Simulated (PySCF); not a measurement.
Species: BMe2(nacnacH), C₅H₁₁BN₂.
Bonds: B1–C2, B1–C6, B1–N10, B1–N14, N10–C11, C11–C12, C12–C13, C13–N14. Hydrogens: H3, H4, H5 on C2; H7, H8, H9 on C6; H15 on N10; H16 on C11; H17 on C12; H18 on C13; H19 on N14.

The computed photoelectron lines, unassigned: B 1s: 194.56 eV; C 1s: 288.83 (area 2), 289.77 (area 1), 291.89 (area 2) eV; N 1s: 404.75 eV.

Method used: delta-SCF UKS SCAN, pcX-2 on the ionised atom, pcseg-1 elsewhere, spin-free X2C in PySCF 2.14.0. Geometry: PBE0-D3(BJ)/def2-SVP, one conformer, isolated molecule.

Assign the C 1s lines to atoms.

288.83 eV: C2/C6 (carbon bonded to B and 3 H); 289.77 eV: C12 (carbon bonded to 2 C and H); 291.89 eV: C11/C13 (carbon bonded to C, N and H). Lowest listed C 1s: C2/C6, bonded to 3 H and B. Highest, 3.06 eV above it: C11/C13, bonded to N, C and H. The widest gap between neighbouring values is 2.12 eV, between 289.77 and 291.89 eV.

Bonded neighbours of each site: B1: 2 N and 2 C; C2/C6: 3 H and B; N10/N14: C, H and B; C11/C13: N, C and H; C12: 2 C and H.

Which photon energy gives electrons from C 1s of C11/C13 a kinetic energy of 150 eV, and what is their de Broglie wavelength?

hν = 291.89 + 150 = 441.89 eV, recoil neglected; λ = 12.264 Å/√(E/eV) = 1.00 Å.

Atoms equivalent by their bonding share one computed value, that of the first of them.

Timing: the PySCF run behind this (19 atoms in its input) took 79 s of wall time on one thread of Arm Neoverse V2, with a peak memory of 0.86 GiB. The host was shared with other jobs, which can slow a run.
